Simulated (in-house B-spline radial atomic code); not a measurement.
Configurations of Db VIII (Db7+), with energies counted from [Rn] (5f5/2)6 (5f7/2)6. All numbers are computed (Dirac-Hartree-Fock, average of each configuration as written; Fermi nucleus of rms radius 5.95995 fm) with a B-spline radial code for spherical atoms, not measured. Energies include first-order Breit, QED and recoil terms.

Occupations are held fixed; configurations that lie above the ionisation limit could autoionise.

```tsv
configuration	E - E(ref) (eV)	highest orbital	its <r> (bohr)
[Rn] (5f5/2)5 (5f7/2)7	3.7248	6p3/2	1.354
[Rn] (5f5/2)4 (5f7/2)8	6.6331	6p3/2	1.353
[Xe] 4f14 5d10 (5f5/2)4 (5f7/2)8 6s2 (6p1/2)1 (6p3/2)4 (8p3/2)1	122.12	8p3/2	4.335
[Xe] 4f14 (5d3/2)4 (5d5/2)5 (5f5/2)6 (5f7/2)7 6s2 6p6	165.01	6p3/2	1.351
```

**Question.** Order these further configurations by energy, lowest first.
A. [Xe] 4f14 (5d3/2)4 (5d5/2)5 (5f5/2)6 (5f7/2)6 6s2 6p6 (6g7/2)1
B. [Xe] 4f14 (5d3/2)4 (5d5/2)5 (5f5/2)4 (5f7/2)8 6s2 6p6 (8g7/2)1
C. [Rn] (5f5/2)4 (5f7/2)7 (9d5/2)1
D. [Xe] 4f14 (5d3/2)3 (5d5/2)6 (5f5/2)6 (5f7/2)6 6s2 6p6 (10f5/2)1

**Answer.** C (111.48 eV), A (265.23 eV), B (285.89 eV), D (300.47 eV).

Time and hardware: 9 timed runs behind this took 1.5 to 2.1 s of wall time each (median 1.8 s), on one thread (processor not recorded).
